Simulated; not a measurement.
Computed with an electronic-structure code on PBE0-D4/def2-TZVP structures; ΔE is electronic, products minus reactants. CCSD(T)/CBS adds triple-zeta CCSD(T) − MP2 to the extrapolated MP2 energy (def2 sets, frozen cores). DFT in def2-TZVPP. B3LYP here is the variant with VWN-RPA as its local correlation; programs differ in this. HSE06 is defined as in plane-wave codes.

Consider the isomerisation: `FC1=CB1` → `FB1C=C1`.

`FC1=CB1`:

```xyz
6

F    -0.790   -1.317    1.356
C    -0.213   -0.474    0.535
C    -0.495    0.183   -0.591
B     0.849    0.381    0.019
H    -1.268    0.340   -1.329
H     1.917    0.885    0.010
```

`FB1C=C1`:

Z-matrix (Å, degrees):
```
B
C 1 1.463
C 1 1.463 2 55.3
F 1 1.317 2 152.3 3 -180.0
H 2 1.082 1 161.1 3 180.0
H 3 1.082 1 161.1 2 180.0
```

Is it downhill or uphill in electronic energy at CCSD(T)/CBS, and by how much? (Best estimate.)

The calculation gave: Downhill: ΔE = -1.89 eV.

What do these levels give: PBE-D4, HSE06-D4, revPBE, r2SCAN, B3LYP, RPA@PBE/def2-TZVPP, HF/def2-SVP, HF/def2-TZVPP, CCSD/def2-TZVPP, CCSD(T)/def2-TZVPP, HF/def2-QZVPP, SCS-MP2/def2-QZVPP? (An estimate is asked.)

The program gave: PBE-D4 -1.71, HSE06-D4 -1.78, revPBE -1.70, r2SCAN -1.79, B3LYP -1.82, RPA@PBE/def2-TZVPP -1.80, HF/def2-SVP -1.96, HF/def2-TZVPP -1.93, CCSD/def2-TZVPP -1.89, CCSD(T)/def2-TZVPP -1.87, HF/def2-QZVPP -1.93, SCS-MP2/def2-QZVPP -1.91 eV.

What do rigid-rotor, harmonic-oscillator terms from PBE0-D4/def2-TZVP frequencies (298.15 K, 1 bar) make of the CCSD(T)/CBS value? (Best estimate.)

The calculation gave: ΔZPE = +0.04 eV, ΔH = -1.84 eV, ΔS = -6 J/(mol·K), ΔG = -1.83 eV.

Largest T1 diagnostic among the species: 0.012.

From BLYP to BHLYP (50 % exact exchange), in def2-TZVPP and without D4, ΔE moves by −0.12 eV. At CCSD(T), def2-SVP lies −0.04 eV from the extrapolated value and def2-TZVPP +0.01 eV.

Wall times of runs on species here (6 atoms): CCSD(T)/def2-SVP single point (2 runs), 0.5 to 0.75 s each; PBE-D4/def2-TZVPP single point (2 runs), 0.7 to 1.2 s each; PBE0-D4/def2-TZVPP single point (2 runs), 0.7 to 1.3 s each; PBE0-D4/def2-TZVP relaxation (2 runs), 4.6 to 7 s each; CCSD(T)/def2-TZVPP single point (2 runs), 6.5 to 7 s each; PBE0-D4/def2-TZVP vibrational analysis (2 runs), 20 to 27 s each. They ran on 2 threads of AMD EPYC 7B13 or AMD EPYC 9R45. The hosts were shared, and the program was a development build.
